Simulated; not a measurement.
Values are calculated unless marked as measured or tabulated.
All-electron atom: U XX in [Xe] 4f14 5d5.

Code: a radial shooting solver on a logarithmic mesh with Libxc functionals. Model: Dirac Kohn-Sham, LB94 model potential, spin-unpolarised, spherical densities, finite nucleus; open shells fill j = l - 1/2 first; Fermi nuclear charge, rms radius 5.8571 fm.

Energy parts (eV):
kinetic: 932760.63
electron-nucleus: -1934936.59
Hartree: 254397.62
(The LB94 potential has no energy functional, so no total or exchange-correlation energy is given.)

Orbitals (lengths in bohr, moments of r in powers of bohr; r(90%) holds 90 % of the orbital's charge):
orbital  occ.  eigenvalue (eV)      <r>  <1/r>  r(90%)
1s1/2       2        -116410.2  0.01364  122.5  0.0253
2s1/2       2        -22099.07  0.05646  31.01  0.0893
2p1/2       2        -21363.93  0.04565  31.04  0.0773
2p3/2       4        -17509.04  0.05589  22.83  0.0908
3s1/2       2        -5889.185   0.1470  11.28   0.217
3p1/2       2        -5546.102   0.1379  11.22   0.209
3p3/2       4        -4658.025   0.1563  9.049   0.234
3d3/2       4        -4101.342   0.1347  8.957   0.209
3d5/2       6        -3920.766   0.1401  8.519   0.216
4s1/2       2        -1796.607   0.3196  4.835   0.458
4p1/2       2        -1640.736   0.3175  4.739   0.460
4p3/2       4        -1409.270   0.3537  3.990   0.510
4d3/2       4        -1156.725   0.3497  3.820   0.517
4d5/2       6        -1113.846   0.3605  3.667   0.532
4f5/2       6        -782.5144   0.3474  3.418   0.537
4f7/2       8        -771.1425   0.3526  3.361   0.544
5s1/2       2        -691.9649   0.6476  2.229   0.910
5p1/2       2        -629.1648   0.6676  2.135   0.944
5p3/2       4        -567.6284   0.7341  1.865    1.03
5d3/2       4        -471.1542   0.7878  1.700    1.12
5d5/2       1        -460.7980   0.8067  1.649    1.15

The highest occupied level is 5d5/2 at -460.80 eV. For comparison, the ionisation energy in NIST's Atomic Spectra Database is 458 eV (theoretical). In exact Kohn-Sham theory the highest level is minus the ionisation energy; the functional's error, spin-orbit coupling or QED terms that a run lacks, the filling of open shells and the uncertainty of a tabulated value can all part the two.

Beside tabulated values, note that spin-unpolarised runs miss the spin-polarisation part of the exchange energy of open shells.

Timing: the run behind this took 0.31 s of wall time on one thread (processor not recorded).
